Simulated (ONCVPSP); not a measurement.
W: ONCV pseudisation with PW91, scalar-relativistic reference atom.

- Element: W (Z = 74)
- Generator: ONCVPSP 4.0.1
- Type: optimised norm-conserving Vanderbilt (ONCV)
- Functional: PW91
- Relativity: scalar-relativistic
- Frozen core: [Kr] 4d10 4f14
- Valence charge: 14
- Reference configuration: 5s2 5p6 5d4 6s1 (charge +1)
- Partial waves: 5s+6s: rc 1.70 bohr, ncon 4, nbas 7, qcut 7 1/bohr, 2 projectors; 5p: rc 2.10 bohr, ncon 4, nbas 8, qcut 7.4 1/bohr, 1 projector; 5d: rc 1.95 bohr, ncon 4, nbas 8, qcut 5 1/bohr, 2 projectors, debl 1 Ha
- Local potential: polynomial inside 1.30 bohr (lpopt 3, dvloc0 2 Ha)
- Core correction: Teter function, fcfact 5.75, rcfact 1.3

(1) Estimate the cutoffs (Ha) at which the residual kinetic energy of the hardest occupied pseudo-wave falls to 1 and 0.1 mHa per electron.

(2) What does a ghost test show?

(3) Tests: 5s2 5p6 5d4 6s2; 5s2 5p6 5d4 6s0; 5s2 5p6 5d3 6s0; 5s2 5p6 5d4 6s0 6p1. Which has the largest error in its energy relative to the reference configuration, and how large is it?

Results:

(1) 19 Ha and 51 Ha.

(2) Ghosts flagged at negative energy: d at -34263.5 eV; GHOST(+) flagged for s at 288.1 eV. A true bound ghost makes a file unfit for plane-wave use.

(3) 5s2 5p6 5d4 6s0 6p1, with +153 meV (all-electron minus pseudo) on +5.48 eV.

Run time: the ONCVPSP run behind this needed 6 s of wall time on one thread (processor not recorded).
